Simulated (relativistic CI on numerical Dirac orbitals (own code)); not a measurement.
Radial parameters of Ra LXI

These numbers are calculated, not measured: Dirac-Coulomb-Breit CI, separate exchange-only KLI orbitals for each configuration, model QED, unscaled Slater integrals (own radial code, finite nucleus).

Slater integrals F^k, G^k are unscaled and averaged over j, outside the closed core [Ne]; ζ comes from projecting the Hamiltonian with its Breit term on Σ l·s of the shell.

- 3s2.3p6.3d9.4s: ζ(3d) = 492490, G^2(3d,4s) = 79578 cm⁻¹; <r>(3d) = 0.1406, <r^2>(3d) = 0.02295, <r>(4s) = 0.3009, <r^2>(4s) = 0.1022 (bohr units).
- 3s2.3p6.3d9.4p: ζ(3d) = 492560, F^2(3d,4p) = 240180, G^1(3d,4p) = 76852, G^3(3d,4p) = 78462, ζ(4p) = 1.3946e+06 cm⁻¹; <r>(3d) = 0.1406, <r^2>(3d) = 0.02295, <r>(4p) = 0.3098, <r^2>(4p) = 0.1091 (bohr units).
- 3s2.3p6.3d9.4d: ζ(3d) = 492400, F^2(3d,4d) = 257910, F^4(3d,4d) = 132740, G^0(3d,4d) = 80042, G^2(3d,4d) = 104350, G^4(3d,4d) = 83118, ζ(4d) = 174650 cm⁻¹; <r>(3d) = 0.1406, <r^2>(3d) = 0.02296, <r>(4d) = 0.3048, <r^2>(4d) = 0.1065 (bohr units).

Averages of the first 10 configurations, taken without configuration mixing, which lowers the lowest level and can move excited configurations by several eV; other configurations of the list can lie among them:

| Configuration | Parity | States | Average energy above the lowest level (eV) |
| --- | --- | --- | --- |
| 3s2.3p6.3d10 | even | 1 | 0.3 |
| 3s2.3p6.3d9.4s | even | 20 | 2490.3 |
| 3s2.3p6.3d9.4p | odd | 60 | 2796.4 |
| 3s2.3p6.3d9.4d | even | 100 | 3109.3 |
| 3s2.3p5.3d10.4s | odd | 12 | 3318.3 |
| 3s2.3p6.3d9.4f | odd | 140 | 3342.1 |
| 3s2.3p5.3d10.4p | even | 36 | 3624.8 |
| 3s2.3p6.3d8.4s2 | even | 45 | 5027.0 |
| 3s2.3p5.3d10.4d | odd | 60 | 3936.8 |
| 3s2.3p6.3d8.4s.4p | odd | 540 | 5324.9 |

Cost: the run behind this took 0.68 s on one thread (processor not recorded).
